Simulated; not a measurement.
The numbers below are computed, except where a source is named.
Fr+, configuration [Rn].

Level of theory: scalar-relativistic Kohn-Sham, BLYP, spin-polarised, spherical densities, finite nucleus; Fermi nuclear charge, rms radius 5.6951 fm (a radial shooting solver on a logarithmic mesh with Libxc functionals).

Energy parts (eV):
| part | energy |
|---|---|
| total | -659860.00 |
| kinetic | 759045.88 |
| electron-nucleus | -1656424.02 |
| Hartree | 249185.16 |
| exchange-correlation | -11667.02 |

Orbitals (lengths in bohr, moments of r in powers of bohr; r(90%) holds 90 % of the orbital's charge):
orbital	occ.	eigenvalue (eV)	<r^2>	<r>	r(90%)	<1/r>
1s	2	-101322.8	0.0003056	0.01480	0.0273	111.3
2s	2	-18542.38	0.004600	0.06222	0.0970	26.21
2p	6	-15683.29	0.004005	0.05718	0.0934	22.50
3s	2	-4577.722	0.02949	0.1605	0.236	9.697
3p	6	-3771.520	0.03102	0.1635	0.245	8.639
3d	10	-3009.357	0.02575	0.1484	0.230	8.065
4s	2	-1111.040	0.1384	0.3503	0.501	4.207
4p	6	-847.0385	0.1598	0.3751	0.542	3.747
4d	10	-560.4138	0.1765	0.3914	0.580	3.380
4f	14	-249.2534	0.1864	0.3972	0.622	3.019
5s	2	-226.6524	0.6286	0.7498	1.06	1.842
5p	6	-148.6124	0.8069	0.8474	1.21	1.589
5d	10	-62.6901	1.222	1.034	1.52	1.272
6s	2	-33.5443	3.470	1.759	2.52	0.7390
6p	6	-17.2240	5.705	2.244	3.29	0.5697

The highest occupied level is 6p at -17.224 eV. Summed over all electrons, <r^2> = 65.63 bohr^2, which gives a Langevin (diamagnetic) susceptibility term of -52 x 10^-6 cm^3/mol. For comparison, the ionisation energy in NIST's Atomic Spectra Database is 22 eV (semi-empirical). In exact Kohn-Sham theory the highest level is minus the ionisation energy, but local and semilocal functionals leave it too shallow, through self-interaction and a potential that decays too fast; potentials with the right tail come closer.

Beside tabulated values, note that scalar-relativistic runs lack spin-orbit coupling.

The run behind this took 0.39 s of wall time on one thread (processor not recorded).
